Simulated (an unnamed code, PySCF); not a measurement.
Reaction 2 R1 + 3 R2 → 9 P1, each structure at its B3LYP-D3(BJ)/def2-SVP stationary point, reached from a drawn start (curvature not checked).
R1, O9W3 (SMILES [O][W]1([O])[O][W]([O])([O])[O][W]([O])([O])[O]1) (charge 0, multiplicity 1):
```json
[
 {"atom": "W", "x (Å)": "-1.7061", "y (Å)": "1.1466", "z (Å)": "-0.1339"},
 {"atom": "W", "x (Å)": "0.2103", "y (Å)": "-1.3583", "z (Å)": "1.5343"},
 {"atom": "W", "x (Å)": "1.4956", "y (Å)": "0.2115", "z (Å)": "-1.4006"},
 {"atom": "O", "x (Å)": "-1.9461", "y (Å)": "2.6802", "z (Å)": "0.5813"},
 {"atom": "O", "x (Å)": "-3.1327", "y (Å)": "0.7333", "z (Å)": "-0.9798"},
 {"atom": "O", "x (Å)": "-0.2799", "y (Å)": "-2.9954", "z (Å)": "1.5044"},
 {"atom": "O", "x (Å)": "0.9069", "y (Å)": "-1.0472", "z (Å)": "3.0637"},
 {"atom": "O", "x (Å)": "1.6338", "y (Å)": "-0.6580", "z (Å)": "-2.8656"},
 {"atom": "O", "x (Å)": "2.8193", "y (Å)": "1.2884", "z (Å)": "-1.3030"},
 {"atom": "O", "x (Å)": "-1.2496", "y (Å)": "-0.1769", "z (Å)": "1.1698"},
 {"atom": "O", "x (Å)": "1.4246", "y (Å)": "-0.9587", "z (Å)": "0.1111"},
 {"atom": "O", "x (Å)": "-0.1759", "y (Å)": "1.1345", "z (Å)": "-1.2820"}
]
```
R2: F6W (SMILES [F][W]([F])([F])([F])([F])[F]), charge 0, multiplicity 1.
P1, F2O2W (SMILES [O][W]([O])([F])[F]) (charge 0, multiplicity 1):
| atom | x (Å) | y (Å) | z (Å) |
|---|---|---|---|
| W | -0.0031 | 0.0080 | 0.0045 |
| O | -0.9698 | -1.2049 | -0.7004 |
| O | 1.6124 | -0.4663 | -0.2558 |
| F | -0.3304 | 0.0460 | 1.8418 |
| F | -0.3093 | 1.6172 | -0.8902 |

P less R. No zero-point or thermal terms; singlets are restricted closed shells; no spin–orbit coupling. The spin states of the d-block species are the ones drawn and need not be the lowest.

Cores are frozen in the correlated methods.

Programs: the unnamed code with Gaussian orbitals; PySCF for the D3/D4 terms. All values are computed, each at the level named. Elements past Kr take the def2 small-core potentials, without spin–orbit coupling.

Question: What is the computed reaction energy (MP2/def2-QZVPP)?

Answer: 11.9 kcal/mol

Question: Give the reaction energy at the level BLYP-D3(BJ)/def2-TZVPP.

Answer: 56.5 kcal/mol

Question: Predict the reaction energy from CCSD(T)/def2-SVP.

Answer: 42.3 kcal/mol
